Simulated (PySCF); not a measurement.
PySCF input:

```python
from pyscf import gto, scf, dft

mol = gto.M(
    atom='''
    Ga    0.00000000    0.00000000    0.00000000
    F    -0.00000000   -0.00000000   -1.67033807
    F     0.00000000    0.00000000    1.67033807
    ''',
    basis='def2-tzvpd',
    charge=1,
    spin=0,
    verbose=4,
)

mf = dft.RKS(mol, xc='bp86').density_fit(auxbasis='def2-universal-jkfit')
mf.grids.level = 3
mf.conv_tol = 1e-9
mf.max_cycle = 100
mf.max_memory = 1500
mf.kernel()
if not mf.converged:
    mf = mf.newton()
    mf.kernel(mf.make_rdm1())
mf.analyze()
```

Q: Which total energy does the run end on?

A: -2124.60123 Eh (BP86/def2-TZVPD).
